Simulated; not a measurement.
The numbers below are computed, except where a source is named.
Trend from Hf+ to Rn+: ionisation energy by Delta-SCF between NIST ground configurations, and size. Code: a radial shooting solver on a logarithmic mesh with Libxc functionals. Model: Dirac Kohn-Sham, PBEsol, spin-unpolarised, spherical densities, finite nucleus; open shells are shared between the two j in proportion to 2j + 1; Fermi nuclear charge, rms radius of each element as measured or else 0.836 A^(1/3) + 0.57 fm.

| species | configuration | configuration of the ion | IE (eV) | NIST (eV) | kind | -e(HOMO) (eV) | outermost | <r> outermost (bohr) |
|---|---|---|---|---|---|---|---|---|
| Hf+ | [Xe] 4f14 5d1 6s2 | [Xe] 4f14 5d2 | 15.627 | 14.61 | theory | 10.501 (5d5/2) | 6s1/2 | 3.11 |
| Ta+ | [Xe] 4f14 5d3 6s1 | [Xe] 4f14 5d3 | 14.975 | 16.2 | semi-emp. | 10.281 (5d5/2) | 6s1/2 | 3.06 |
| W+ | [Xe] 4f14 5d4 6s1 | [Xe] 4f14 5d4 | 15.694 | 16.4 | semi-emp. | 11.468 (5d5/2) | 6s1/2 | 2.95 |
| Re+ | [Xe] 4f14 5d5 6s1 | [Xe] 4f14 5d5 | 16.342 | 16.6 | semi-emp. | 12.624 (5d5/2) | 6s1/2 | 2.85 |
| Os+ | [Xe] 4f14 5d6 6s1 | [Xe] 4f14 5d6 | 16.938 | 17 | semi-emp. | 13.185 (6s1/2) | 6s1/2 | 2.77 |
| Ir+ | [Xe] 4f14 5d7 6s1 | [Xe] 4f14 5d7 | 17.495 | 17.0 | semi-emp. | 13.611 (6s1/2) | 6s1/2 | 2.69 |
| Pt+ | [Xe] 4f14 5d9 | [Xe] 4f14 5d8 | 20.014 | 18.6 | exp. | 13.809 (5d5/2) | 5d5/2 | 1.68 |
| Au+ | [Xe] 4f14 5d10 | [Xe] 4f14 5d9 | 21.260 | 20.20 | exp. | 14.759 (5d5/2) | 5d5/2 | 1.60 |
| Hg+ | [Xe] 4f14 5d10 6s1 | [Xe] 4f14 5d10 | 19.004 | 18.757 | exp. | 14.759 (6s1/2) | 6s1/2 | 2.50 |
| Tl+ | [Hg] | [Xe] 4f14 5d10 6s1 | 20.838 | 20.428 | exp. | 16.369 (6s1/2) | 6s1/2 | 2.38 |
| Pb+ | [Hg] 6p1 | [Hg] | 13.612 | 15.032 | exp. | 9.386 (6p3/2) | 6p3/2 | 3.09 |
| Bi+ | [Hg] 6p2 | [Hg] 6p1 | 15.472 | 16.703 | exp. | 10.861 (6p3/2) | 6p3/2 | 2.88 |
| Po+ | [Hg] 6p3 | [Hg] 6p2 | 17.256 | 19 | semi-emp. | 12.256 (6p3/2) | 6p3/2 | 2.71 |
| At+ | [Hg] 6p4 | [Hg] 6p3 | 18.993 | 17.88 | semi-emp. | 13.600 (6p3/2) | 6p3/2 | 2.56 |
| Rn+ | [Hg] 6p5 | [Hg] 6p4 | 20.706 | 19.0 | theory | 14.912 (6p3/2) | 6p3/2 | 2.43 |

Reference values: NIST Atomic Spectra Database (exp. = measured, semi-emp. = semi-empirical, theory = theoretical value adopted there). Spin polarisation and multiplet splitting are left out, so open shells lie too high by an amount that depends on their filling. Sharing an open shell by 2j + 1 raises it above the true ground level by a part of the spin-orbit splitting, which enters the differences from NIST.

Beside tabulated values, note that spin-unpolarised runs miss the spin-polarisation part of the exchange energy of open shells.

Time and hardware: 30 timed runs behind this needed 0.21 to 0.26 s of wall time each (median 0.23 s), on one thread (processor not recorded).
